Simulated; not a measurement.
The numbers below are computed, except where a source is named.
Si4+, 10 electrons, occupied as 1s1.75 2s2 2p6 3d0.25 (fractional occupations, a model configuration).

Level of theory: scalar-relativistic Kohn-Sham, PBE, spin-polarised, spherical densities, finite nucleus; open shells are filled with parallel spins first; Fermi nuclear charge, rms radius 3.1224 fm (a radial shooting solver on a logarithmic mesh with Libxc functionals).

Energy parts (hartree):
total: -269.27557
kinetic: 269.97746
electron-nucleus: -624.94863
Hartree: 104.17041
exchange-correlation: -18.47482

Orbitals (lengths in bohr, moments of r in powers of bohr; <r^-3> diverges for s and p1/2; r(max) is where P^2 peaks; r(90%) holds 90 % of the orbital's charge):
| orbital | occ. | eigenvalue (hartree) | <r> | r(90%) | r(max) | <r^-3> |
|---|---|---|---|---|---|---|
| 1s up | 1 | -69.20684 | 0.1105 | 0.197 | 0.07228 | - |
| 1s down | 0.75 | -68.83073 | 0.1108 | 0.198 | 0.07238 | - |
| 2s up | 1 | -7.36876 | 0.5553 | 0.873 | 0.4472 | - |
| 2s down | 1 | -7.34922 | 0.5559 | 0.873 | 0.4480 | - |
| 2p up | 3 | -5.78240 | 0.5174 | 0.866 | 0.3772 | 52.46 |
| 2p down | 3 | -5.76522 | 0.5181 | 0.866 | 0.3781 | 52.01 |
| 3s up | 0 | -1.95757 | 1.712 | 2.52 | 1.526 | - |
| 3s down | 0 | -1.90371 | 1.689 | 2.49 | 1.511 | - |
| 3p up | 0 | -1.60966 | 1.852 | 2.77 | 1.634 | 6.387 |
| 3d up | 0.25 | -1.14863 | 2.091 | 3.22 | 1.754 | 0.3967 |

The highest occupied level is 3d up at -31.256 eV. The configuration is held as typed, so some empty levels lie below it. The spin density at the nucleus is 227.5 e/bohr^3 (1s 227.5, 2s 0.0). The electron density at the nucleus is 1703 e/bohr^3 (large components only). The density falls to 0.001 e/bohr^3 at r = 2.57 bohr. Spin moment in Bohr magnetons: 0.5.

Time and hardware: the run behind this took 0.1 s of wall time on one thread of Arm Neoverse V2. The host was shared with other jobs.
